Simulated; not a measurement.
Gas-phase electronic energies from the program, PBE0-D4/def2-TZVP geometries. CBS: MP2 limit from def2 TZ/QZ plus the TZ coupled-cluster correction, frozen cores. This one scheme is used for every species. DFT in def2-TZVPP. Triplets are unrestricted, without spin–orbit coupling. Each species was taken in one conformer, which may not be the lowest. Close contacts that the SMILES don't draw, and that count in the energies: Cl···B 2.18 Å in `B[SiH](N)Cl`.

`BC[SiH](N)Cl` → `B[SiH](N)Cl` + `[CH2]` (triplet)  (formal loss of a carbene)

```tsv
level	ΔE (eV)
ωB97M-V	5.54
B2PLYP	5.41
PBE0	5.29
MP2/def2-TZVPP	5.57
SCS-MP2/def2-TZVPP	5.60
HF/CBS(def2)	4.35
MP2/CBS(def2)	5.71
CCSD/CBS(def2)	5.48
```

What does CCSD(T)/CBS give? (Best estimate.)

The program gave: +5.53 eV. The listed levels differ from it by 0.01, -0.12, -0.24, 0.04, 0.07, -1.18, 0.18, -0.05 eV.

Largest T1 diagnostic among the species: 0.012.

The D4 term adds +0.12 eV with B3LYP and +0.07 eV with PBE0; it sums over pairs of atoms, weighted by their polarisabilities, and B3LYP, whose exchange is more repulsive, gets the larger term. From PBE to PBE0 (25 % exact exchange), in def2-TZVPP and without D4, ΔE moves by +0.05 eV.

B3LYP here is the variant with VWN-RPA as its local correlation; programs differ in this.

CCSD(T)/CBS has its own doubt, a few kJ/mol and more with outer-core shells, so smaller differences from it don't rank the levels.

Wall times of runs on species here (3 to 12 atoms): PBE0-D4/def2-TZVPP single point (3 runs), 0.5 to 3.2 s each; wB97M-V/def2-TZVPP single point (3 runs), 1.6 to 12 s each; PBE0-D4/def2-TZVP relaxation (3 runs), 2.4 to 72 s each; CCSD(T)/def2-TZVPP single point (3 runs), 1 s to 2.8 min each. They ran on 2 to 4 threads of various AMD EPYC and Arm Neoverse processors. The hosts were shared with other jobs. The program was a development build.
